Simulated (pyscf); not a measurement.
F–CH(F)–O–SiH₂–O–SiH₃ -> O=CH–F + F–SiH₂–O–SiH₃ (elimination; singlet surface; C–F, O–Si broken, F–Si formed). PySCF, gas phase, ωB97X-D3(BJ)/def2-SVP geometries. Energies in kcal/mol from the reactant's lowest minimum found.

```
level                   barrier  reaction energy
----------------------  -------  ---------------
PBE/def2-TZVP              26.3             -6.5
r²SCAN/def2-TZVP           29.4             -2.2
PBE0-D3(BJ)/def2-TZVP         ?                ?
M06-2X/def2-TZVP           35.8             +1.3
ωB97M-D3(BJ)/def2-TZVP     31.4             -3.2
HF/def2-TZVP                  ?             -5.9
```

### Question
What belongs in the gaps?

### Answer

- PBE0-D3(BJ)/def2-TZVP, barrier: 32.2
- PBE0-D3(BJ)/def2-TZVP, reaction energy: -0.3
- HF/def2-TZVP, barrier: 43.8

The functionals in the table span 9.5 kcal/mol in this barrier, from PBE to M06-2X. This is the saddle that the search found; another between the same sides may lie lower.
